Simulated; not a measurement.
Problem. All-electron atom: Rf in [Rn] 5f14 6d2 7s2. Method: Dirac Kohn-Sham, PBE, spin-unpolarised, spherical densities, point nucleus; open shells fill j = l - 1/2 first; computed with a radial shooting solver on a logarithmic mesh with Libxc functionals. Some entries of the table are withheld. Estimate them.

orbital  occ.  eigenvalue (hartree)  <r^2> (bohr^2)  r(max) (bohr)
1s1/2       2             -5798.472       0.0001798       0.006307
2s1/2       2             -1137.510        0.002595        0.03963
2p1/2       2             -1099.897        0.001733        0.02710
2p3/2       4             -834.9152        0.002888        0.03777
3s1/2       2             -297.8368         0.01696         0.1130
3p1/2       2             -280.9778         0.01505         0.1038
3p3/2       4             -217.9769         0.02106         0.1247
3d3/2       4             -193.1007         0.01555        0.09488
3d5/2       6             -181.4378         0.01710         0.1002
4s1/2       2             -81.12883         0.07693         0.2505
4p1/2       2             -73.31667         0.07566         0.2456
4p3/2       4             -55.91454          0.1007         0.2846
4d3/2       4             -44.09884         0.09712         0.2708
4d5/2       6             -41.09848          0.1045         0.2813
4f5/2       6             -25.53369         0.09259         0.2329
4f7/2       8             -24.68122         0.09595         0.2374
5s1/2       2             -19.18872          0.3084         0.5055
5p1/2       2             -15.90696          0.3265         0.5145
5p3/2       4             -11.24541          0.4350         0.5906
5d3/2       4              -6.57281          0.5147         0.6198
5d5/2       6              -5.89443          0.5577         0.6428
6s1/2       2              -2.80920             (1)          1.047
6p1/2       2              -1.79647             (2)          1.126
6p3/2       4              -1.04684             (3)          1.345
5f5/2       6              -0.66738           1.045         0.7353
5f7/2       8              -0.55797           1.121         0.7511
7s1/2       2                   (4)           12.44          2.778
6d3/2       2              -0.08767           9.181          1.883
6d5/2       0              -0.05711           12.05          2.054

Solution. 
(1) 6s1/2 <r^2> (bohr^2): 1.459
(2) 6p1/2 <r^2> (bohr^2): 1.792
(3) 6p3/2 <r^2> (bohr^2): 2.696
(4) 7s1/2 eigenvalue (hartree): -0.20797

The calculation behind this took 0.35 s of wall time on one thread (processor not recorded).
